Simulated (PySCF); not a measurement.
# Radial density of Pa(72+) (protactinium, charge +72)

UHF, [Ar] 3d1, 2D determinant. All numbers are calculated (PySCF 2.14, the spin-free X2C one-electron Hamiltonian (Gaussian nucleus), in an even-tempered Gaussian basis (19 s from 23 bohr⁻², ratio 2.2; 15 p from 30 bohr⁻², ratio 2.2; 8 d from 30 bohr⁻², ratio 2.2; 4 f from 110 bohr⁻², ratio 2.4; 3 g from 160 bohr⁻², ratio 2.4; 3 h from 240 bohr⁻², ratio 2.4)).

```tsv
r (bohr)	4πr²ρ (e/bohr)	4πr²(ρα − ρβ)
0.0142	117.8	0.0124
0.0239	125.5	0.1443
0.0401	165.0	1.1422
0.0675	94.95	5.0127
0.114	78.37	8.4815
0.191	38.81	2.8893
0.321	0.9187	0.0672
0.540	9.200e-05	0.0000
```

Densities and radii are taken from the X2C orbitals without a picture-change correction, which distorts them close to the nucleus.

Spin-orbit coupling, absent here, splits the open shell strongly.

The PySCF run behind this took 44 s of wall time on 2 threads of Arm Neoverse N1. The host was shared, so the time is rough. Work shared with other runs, such as the integrals, isn't counted.
